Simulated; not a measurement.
Vertical singlet–triplet gap (eV) of eight compounds of closed-shell metals: PBE beside PBE0, computed with an electronic-structure code for isolated molecules in the bases named; differences from unrounded values. The eight are the first of their class met in an unordered collection, after screening for sound electronic states; none was chosen by its value. Functionals give these values as differences of separate SCF runs (ΔSCF), EOM-CCSD as a root; each molecule has one DFT geometry for both levels.

| molecule | basis | PBE0 | PBE | difference |
|---|---|---|---|---|
| CH4AlClFN, SMILES C[NH][Al]([F])[Cl] | def2-SVPD | 4.98 | 4.75 | -0.23 |
| Be(Me)(Et) (C3H8Be), SMILES C[CH2][Be][CH3] | def2-SVPD | 5.85 | 5.46 | -0.39 |
| Zn(SH)(SMe) (CH4S2Zn), SMILES C[S][Zn][SH] | def2-SVPD | 4.48 | 4.05 | -0.43 |
| Ga(Cl)2(OH)(OH2) (Cl2GaH3O2), SMILES O.[OH][Ga]([Cl])[Cl] (of its parts, which are bonded in the computed structure), neutral, multiplicity 1 | def2-SVPD | 6.15 | 5.32 | -0.82 |
| Be(OH)(NMe2) (C2H7BeNO), SMILES C[N](C)[Be][OH] | def2-SVPD | 4.82 | 4.60 | -0.22 |
| Al(Cl)2(OH)(NH3) (AlCl2H4NO), SMILES N.[OH][Al]([Cl])[Cl] (of its parts, which are bonded in the computed structure), neutral, multiplicity 1 | def2-SVPD | 6.70 | 5.91 | -0.79 |
| Ga(F)2(OSiH3) (F2GaH3OSi), SMILES [F][Ga]([F])[O][SiH3] | def2-SVPD | 5.86 | 5.27 | -0.59 |
| Al(F)2(SMe) (CH₃AlF₂S), SMILES [S](C)[Al]([F])[F] | def2-SVPD | 5.05 | 4.84 | -0.21 |

PBE lies below PBE0 in 8 and above it in 0 of the eight; the mean signed difference is -0.46 and the largest -0.82 eV.
